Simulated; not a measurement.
Molecule: CF2 (charge 0, triplet). SMILES: F[C]F
Geometry: optimised at B3LYP-D3(BJ)/def2-TZVP.

Quantity: vertical singlet-triplet gap (E(singlet) - E(triplet); the singlet is one closed-shell determinant, which may describe it poorly; each state is the SCF solution reached for its spin; for the singlet the Hartree-Fock reference is unstable and T1 is 0.018), in kcal/mol. Cores are frozen in MP2, double hybrids, RPA and coupled cluster. Open shells: UHF or UKS. Spin-orbit coupling is left out. Non-relativistic. Basis-set limits of correlation are two-point, X^-3; Hartree-Fock from the larger set. The bracket is a focal-point correction in the basis named.

```tsv
level	program	vertical singlet-triplet gap (kcal/mol)
PBE/def2-TZVPD	unnamed code	-42.2
B3LYP/def2-TZVPD	unnamed code	-42.2
```

Q: Predict the RI-MP2/CBS(aug-cc-pVTZ,aug-cc-pVQZ)+[CCSD(T)-MP2]/aug-cc-pVTZ result.

A: -47.3 kcal/mol
